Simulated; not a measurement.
Reactions of C3H7ClMg (`C[CH](C)[Mg][Cl]`).

Gas-phase electronic energies from the program, PBE0-D4/def2-TZVP geometries. CBS: MP2 limit from def2 TZ/QZ plus the TZ coupled-cluster correction, frozen cores. This one scheme is used for every species, atoms too. DFT in def2-TZVPP. B3LYP here is the variant with VWN-RPA as its local correlation; programs differ in this. No spin–orbit coupling; open shells (•) take unrestricted orbitals. Spin–orbit coupling would lower the free atoms: a little for C, Cl. Elements past krypton have def2 core potentials. For Mg, Te, Zr outer-core shells are correlated without core-valence functions, so the limit isn't a true one: a few kJ/mol of doubt a bond, and 10 to 20 or more in all where bonds break to atoms. Each species was taken in one conformer, which may not be the lowest.

```tsv
reaction	CCSD(T)/CBS(def2) (kJ/mol)
`C[CH](C)[Mg][Cl]` + silanol → `[SiH3][O][Mg][Cl]` + propane	-196
`C[CH](C)[Mg][Cl]` + ethane → `C[CH2][Mg][Cl]` + propane	?
`C[CH](C)[Mg][Cl]` + `[OH][Zr]([OH])([OH])[SH]` → `C[O][Zr]([OH])([OH])[SH]` + `C[CH2][Mg][Cl]`	?
`C[CH](C)[Mg][Cl]` + H₂ → `C[CH2][Mg][Cl]` + CH₄	-78
`C[CH](C)[Mg][Cl]` + HCl → `[Cl][Mg][Cl]` + propane	?
`C[CH](C)[Mg][Cl]` → `C[CH2][Mg][Cl]` + `[CH2]` (triplet)	425
`C[CH](C)[Mg][Cl]` → `C[CH]C`• + `[Mg][Cl]`•	242
`C[CH](C)[Mg][Cl]` + H₂Te → `CC(C)[TeH]` + `[MgH][Cl]`	-12
`C[CH](C)[Mg][Cl]` + `C[NH][AlH][NH2]` → `C[N](C)[AlH][NH2]` + `C[CH2][Mg][Cl]`	18
`C[CH](C)[Mg][Cl]` → 3 C• + Cl• + 7 H• + Mg (atom)	4325
```

Fill in the missing values. (An estimate is asked.)

The program gave: `C[CH](C)[Mg][Cl]` + ethane → `C[CH2][Mg][Cl]` + propane: -11.1 kJ/mol; `C[CH](C)[Mg][Cl]` + `[OH][Zr]([OH])([OH])[SH]` → `C[O][Zr]([OH])([OH])[SH]` + `C[CH2][Mg][Cl]`: +34.7 kJ/mol; `C[CH](C)[Mg][Cl]` + HCl → `[Cl][Mg][Cl]` + propane: -234.8 kJ/mol.

Largest T1 diagnostic: 0.017, for `[OH][Zr]([OH])([OH])[SH]`.

Wall-clock times of runs on species here (2 to 14 atoms): PBE0-D4/def2-TZVPP single point (20 runs), 0.05 to 12 s each on 2 to 4 threads; PBE0-D4/def2-TZVP vibrational analysis (20 runs), 0.15 s to 3.4 min each on 2 to 4 threads, plus one NVIDIA H100 GPU for one of the runs. They ran on various AMD EPYC, Arm Neoverse and Intel Xeon processors (where recorded). Some hosts and some GPUs were shared, and the program was a development build.
